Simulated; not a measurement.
This geometry of C₃H₁₁FSi₂ (17 atoms, charge 0, multiplicity 1) is a first-order saddle point.

All numbers below come from an electronic-structure code, RKS CAM-B3LYP/STO-3G.

```xyz
17
Properties=species:S:1:pos:R:3
C 1.194 -2.035 -0.440
C 1.564 -0.610 -0.922
C 0.600 0.570 -0.481
F 1.369 1.533 0.221
Si -0.944 0.084 0.545
Si -2.119 1.931 1.051
H 1.952 -2.751 -0.783
H 0.224 -2.350 -0.845
H 1.148 -2.086 0.654
H 2.563 -0.352 -0.535
H 1.639 -0.619 -2.019
H 0.236 1.052 -1.417
H -0.530 -0.597 1.744
H -1.742 -0.831 -0.229
H -2.505 2.635 -0.143
H -3.319 1.595 1.771
H -1.350 2.830 1.868
```

Task: Which two structures does it join? (They come from a converged band through this point; their orientation in space is the band's.)

Result: No bond is made or broken. The dihedral C1–C2–C3–Si5 goes from -70 to 65°.

Initial state:

```xyz
17
Properties=species:S:1:pos:R:3
C 1.622 -1.877 -0.106
C 1.275 -0.756 -1.116
C 0.591 0.487 -0.433
F 1.433 0.973 0.593
Si -1.182 0.124 0.195
Si -2.121 1.956 1.092
H 2.208 -2.666 -0.593
H 0.714 -2.330 0.311
H 2.212 -1.463 0.721
H 2.203 -0.417 -1.602
H 0.614 -1.144 -1.905
H 0.514 1.272 -1.221
H -1.143 -0.948 1.156
H -1.942 -0.338 -0.938
H -2.111 3.048 0.155
H -3.489 1.701 1.457
H -1.418 2.377 2.273
```

Final state:

```xyz
17
Properties=species:S:1:pos:R:3
C 1.193 -2.019 -0.876
C 1.667 -0.625 -0.397
C 0.542 0.469 -0.501
F 1.113 1.739 -0.249
Si -0.948 0.122 0.654
Si -2.122 1.998 1.036
H 2.021 -2.738 -0.836
H 0.829 -1.969 -1.910
H 0.380 -2.399 -0.244
H 2.021 -0.692 0.643
H 2.520 -0.301 -1.012
H 0.178 0.455 -1.554
H -0.456 -0.438 1.886
H -1.775 -0.876 0.025
H -2.594 2.571 -0.195
H -3.268 1.719 1.860
H -1.322 2.985 1.711
```

Task: How far does it lie above each of them?

Result: 0.147 eV above the first and 0.152 eV above the second. This is the barrier of this one path; another mechanism may lie lower. Limits of this set-up: minimal basis.

Time of the run: 2.1 min on 1 thread of Arm Neoverse V2, with other jobs on the host, peak memory 0.23 GiB.
